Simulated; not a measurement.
Compare A (`O[C](F)(F)[GeH3]`) with its isomer B (`[CH3][Ge]([OH])([F])[F]`).

Calculated with an electronic-structure code (gas phase, PBE0-D4/def2-TZVP geometries, no zero-point term in ΔE). CBS: MP2 limit from def2 TZ/QZ plus the TZ coupled-cluster correction, frozen cores. Functionals use def2-TZVPP. B3LYP here is the variant with VWN-RPA as its local correlation; programs differ in this. For Ge outer-core shells are correlated without core-valence functions, which leaves a few kJ/mol of doubt a bond. Scalar relativity is left out up to krypton. Each species was taken in one conformer, which may not be the lowest.

(1) Which isomer does CCSD(T)/CBS put lower? Give the gap. (Best estimate.)

(2) Give E(B) − E(A) in kcal/mol with CCSD/def2-TZVPP, HF/def2-TZVPP, B3LYP-D4, B2PLYP, ωB97M-V, PBE-D4, PBE0-D4. (An estimate is asked.)

Largest T1 diagnostic: 0.012.

## Answers

(1) The calculation gave: B, by 95.9 kcal/mol.

(2) The program gave: CCSD/def2-TZVPP -95.8, HF/def2-TZVPP -96.9, B3LYP-D4 -91.3, B2PLYP -95.4, ωB97M-V -91.2, PBE-D4 -85.9, PBE0-D4 -88.7. None reverses the order clearly.

From PBE to PBE0 (25 % exact exchange), in def2-TZVPP and without D4, E(B) − E(A) moves by −2.8 kcal/mol.

Wall-clock times of runs on species here (9 atoms): PBE-D4/def2-TZVPP single point (2 runs), 1.9 to 2.3 s each; CCSD(T)/def2-TZVPP single point (2 runs), 2.4 to 3.6 min each. They ran on 4 threads of Arm Neoverse V1 (where recorded). Some hosts were shared, and the program was a development build.
